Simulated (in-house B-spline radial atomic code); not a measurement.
Configurations of Am II (Am+), with energies counted from [Rn] (5f5/2)6 (5f7/2)1 7s1. All numbers are computed (Dirac-Hartree-Fock, average of each configuration as written; Fermi nucleus of rms radius 5.9048 fm) with an all-electron radial atomic-structure program (B-spline basis), not measured. Energies include first-order Breit, QED and recoil terms.

Occupations are held fixed; configurations that lie above the ionisation limit could autoionise.

| configuration | E - E(ref) (eV) | highest orbital | its <r> (bohr) |
| --- | --- | --- | --- |
| [Rn] (5f5/2)6 (5f7/2)1 (11d3/2)1 | 9.8432 | 11d3/2 | 42.33 |
| [Rn] (5f5/2)4 (5f7/2)2 (6g7/2)1 7s1 | 13.308 | 6g7/2 | 21.94 |
| [Rn] (5f5/2)1 (5f7/2)6 (8g9/2)1 | 16.292 | 8g9/2 | 42.98 |
| [Rn] (5f5/2)1 (5f7/2)5 7s1 (8g9/2)1 | 17.116 | 8g9/2 | 42.9 |
| [Xe] 4f14 5d10 (5f5/2)2 (5f7/2)5 6s2 (6p1/2)2 (6p3/2)3 (6g9/2)1 7s1 | 35.495 | 6g9/2 | 21.94 |
| [Xe] 4f14 (5d3/2)3 (5d5/2)6 (5f5/2)6 (5f7/2)1 6s2 6p6 7s1 (7p3/2)1 | 128.62 | 7p3/2 | 4.992 |

**Question.** Order these further configurations by energy, lowest first.
A. [Xe] 4f14 5d10 (5f7/2)7 6s2 (6p1/2)1 (6p3/2)4 (6d3/2)1 7s1
B. [Rn] (5f5/2)5 (5f7/2)2 (8d5/2)1
C. [Rn] (5f5/2)3 (5f7/2)4 7s1
D. [Xe] 4f14 5d10 (5f7/2)7 6s2 (6p1/2)2 (6p3/2)3 7s1 (9p1/2)1
E. [Xe] 4f14 (5d3/2)4 (5d5/2)5 (5f5/2)6 (5f7/2)1 6s2 6p6 7s1 (8p1/2)1

**Answer.** C (5.397 eV), B (10.624 eV), D (34.59 eV), A (36.818 eV), E (115.9 eV).

**Question.** How far above the reference does [Rn] (5f7/2)7 (10p1/2)1 lie?

**Answer.** 15.133 eV; its least bound orbital is 10p1/2 with <r> = 23.99 bohr.

**Question.** How far above the reference does [Rn] (5f5/2)2 (5f7/2)5 7s1 lie?

**Answer.** 6.137 eV; its least bound orbital is 7s1/2 with <r> = 3.95 bohr.

Time and hardware: 14 timed runs behind this took 1.8 to 6.7 s of wall time each (median 3.8 s), on one thread (processor not recorded).
